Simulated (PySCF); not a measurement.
## From orbital energies to excitation energies

C₃H₈F₃PSi₂.
SMILES: `FC([C@@H]1[C@H]([SiH3])P1[SiH3])(F)F`

Level of theory: TDDFT PBE0/def2-SVPD, vertical, gas phase, core orbitals frozen in the response (PySCF 2.14.0, density-fitted response routines). Geometry: PBE0-D3(BJ)/def2-SVP; no solvent, vibrations or thermal averaging.

Orbital energies (eV): HOMO-3 -9.65, HOMO-2 -9.14, HOMO-1 -8.33, HOMO -7.68, LUMO -0.75, LUMO+1 -0.29, LUMO+2 0.00.

Question: Among the lowest singlets, which states do these configurations lead, and at what energies: HOMO→LUMO+2, HOMO→LUMO+1, HOMO-1→LUMO+1, HOMO→LUMO?

Answer: 

```
state  leading configuration  weight  Δε (eV)  E (eV)  E − Δε (eV)       f  other configurations
   S1              HOMO→LUMO    0.98     6.92    5.49        -1.43  0.0050                     –
   S2            HOMO→LUMO+1    0.75     7.39    6.35        -1.04   0.050           H-1→L (17%)
   S3            HOMO→LUMO+2    0.89     7.67    6.44        -1.23   0.011                     –
   S4          HOMO-1→LUMO+1    0.76     8.04    6.68        -1.36   0.049           H-1→L (14%)
```

E − Δε runs from -1.43 to -1.04 eV. Among themselves, these states come in the order of their orbital differences. Δε is the difference of the two orbital energies.

H and L stand for HOMO and LUMO. The other states: S5 6.77 eV, f 0.282, H-1→L (52%), H→L+1 (16%), H-1→L+1 (15%); S6 7.08 eV, f 0.039, H→L+3 (53%), H-1→L+2 (26%); S7 7.11 eV, f 0.122, H-1→L+2 (38%), H→L+3 (32%), H-2→L (10%); S8 7.16 eV, f 0.015, H-2→L (35%), H-1→L+2 (30%), H→L+4 (20%); S9 7.31 eV, f 0.051, H→L+4 (52%), H-2→L (35%); S10 7.40 eV, f 0.078, H→L+5 (74%).

Question: Which computed triplets share their leading configuration (75% or more) with a singlet, and how far apart are the partners?

Answer: 

| configuration | triplet | E(T) (eV) | singlet | E(S) (eV) | E(S) − E(T) (eV) |
| --- | --- | --- | --- | --- | --- |
| HOMO→LUMO | T1 | 4.79 | S1 | 5.49 | +0.70 |
| HOMO→LUMO+2 | T4 | 5.96 | S3 | 6.44 | +0.48 |

The 4 triplets are Tamm–Dancoff values, the singlets full response.

Summed over the main configurations (up to three a state, each over 8%) of all 10 singlets, the electron leaves HOMO with weight 5.09, HOMO-1 with weight 2.67 and HOMO-2 with weight 0.80.

All these states lie below the vertical ionisation energy of 9.43 eV (ΔSCF).

The TDDFT PBE0/def2-SVPD run behind this (17 atoms in its input) took 4 min of wall time on one thread of Arm Neoverse V2, with a peak memory of 1.2 GiB. The host was shared with other jobs, which can slow a run.
